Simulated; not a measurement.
Results of a calculation; reference values are marked as such.
Ionisation of Ac, [Rn] 6d1 7s2, to Ac+, [Rn] 7s2, under several functionals. Scalar-relativistic Kohn-Sham, spin-polarised, spherical densities, finite nucleus; open shells are filled with parallel spins first (spin-orbit coupling, left out, can overturn this in heavy ions); a radial shooting solver on a logarithmic mesh with Libxc functionals.

functional                               E(Ac) (hartree)  Exc (hartree)  IE (eV)  -e(HOMO) (eV)  <r> HOMO (bohr)  IE error (eV)
B86b exchange with PBE correlation           -25693.1205      -446.2713    5.253          2.456            3.521         -0.127
PBEsol                                       -25685.0599      -438.2547    5.268          2.467            3.511         -0.112
exchange-only PBE                            -25686.0168      -439.1095    4.483          1.816            3.667         -0.897
MS2 meta-GGA                                 -25690.9625      -443.0331    5.263          2.503            3.503         -0.117
Wu-Cohen GGA                                 -25689.9365      -443.0950    5.270          2.461            3.510         -0.110
XLYP                                         -25693.9356      -447.0582    5.048          2.230            3.549         -0.332
revPBE                                       -25691.9548      -445.1195    5.203          2.423            3.521         -0.177
LDA (Slater exchange, VWN5 correlation)      -25678.4989      -431.7496    5.372          2.540            3.506         -0.009
exchange-only LDA                            -25669.0848      -422.2494    4.418          1.737            3.641         -0.962
exchange-only r2SCAN                         -25689.0167      -439.5840    4.271          1.712            3.605         -1.109

NIST Atomic Spectra Database: 5.380 eV (measured). Closest: LDA (Slater exchange, VWN5 correlation). The Delta-SCF values span 1.10 eV, the total energies 24.85 hartree. The highest occupied level is 6d. Open shells are spherical and high-spin; term and fine-structure splittings are not resolved. Spin-orbit splitting is averaged out at the scalar-relativistic level.

Timing: 20 timed runs behind this needed 0.27 to 0.37 s of wall time each (median 0.3 s), on one thread (processor not recorded).
